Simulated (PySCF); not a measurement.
## Multinuclear NMR of C8H8ClP

Atoms are numbered as in `[Cl:1][c:2]1[cH:3][c:4]([CH:5]2[CH2:6][CH2:7]2)[cH:8][cH:9][p:10]1`. Each H is labelled by its parent atom. Ha(C6), Ha(C7) are cis to C4 on the ring; Hb(C6), Hb(C7) are trans to C4 on the ring.

PySCF 2.14.0 with density-fitted response routines calculation with PBE0/pcSseg-1 with gauge-including orbitals and geometry: PBE0-D3(BJ)/def2-SVP; no relativistic terms, averaged over atoms made equivalent by symmetry, fast rotation or ring inversion, single conformer, in vacuum.

Q: Where does ³¹P resonate?

A: 
| atoms | environment | σ (ppm) | δ (ppm) |
| --- | --- | --- | --- |
| P10 | phosphorus bonded to 2 C, in a 6-membered ring | 107.5 | 188.8 |

Shieldings were converted by a linear fit to measured shifts: ³¹P: δ = 282.38 − 0.871σ (rms 18.7 ppm, 97 shifts vs H3PO4, solution or neat liquid). A few per cent of atoms miss by over 2 rms, more outside the fitted compound classes.

On a 600 MHz spectrometer ³¹P resonates near 242.9 MHz, so 1 ppm is 242.9 Hz.

Timing: the PBE0/pcSseg-1 NMR shielding run behind this (18 atoms in its input) took 89 s on one thread of Intel Xeon Platinum 8488C, with a peak memory of 1.1 GiB. The host was shared with other jobs, which can slow a run.
